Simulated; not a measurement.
Reactions of CH₆O₂Si₂ (`O=C([SiH3])O[SiH3]`).

Calculated with an electronic-structure code (gas phase, PBE0-D4/def2-TZVP geometries, no zero-point term in ΔE). CBS: MP2 limit from def2 TZ/QZ plus the TZ coupled-cluster correction, frozen cores. This one scheme is used for every species. One conformer a species, not always the lowest.

(1) Order these by ΔE at CCSD(T)/CBS, lowest first. (Estimate.)
A. `O=C([SiH3])O[SiH3]` + H₂S → `O=C([SiH3])S` + `O[SiH3]`
B. `O=C([SiH3])O[SiH3]` + `N#CO` → `N#CO[SiH3]` + `O=CO[SiH3]`
C. `O=C([SiH3])O[SiH3]` + H₂ → `O=CO[SiH3]` + SiH₄
D. `O=C([SiH3])O[SiH3]` + `C=NC=N` → `C=N/C=N/[SiH3]` + `O=CO[SiH3]`
E. `O=C([SiH3])O[SiH3]` → `[SiH3]C1O[SiH2]O1`

Largest T1 diagnostic: 0.017, for `O=C([SiH3])S`.

## Answers

(1) B (-106.4 kJ/mol), D (-52.5 kJ/mol), C (-34.9 kJ/mol), E (-5.7 kJ/mol), A (+22.9 kJ/mol).

Wall times of runs on species here: PBE0-D4/def2-TZVP vibrational analysis (9 runs), 0.15 s to 2 min each. They ran on 2 threads of various AMD EPYC and Arm Neoverse processors (where recorded). Some shared hosts; development build.
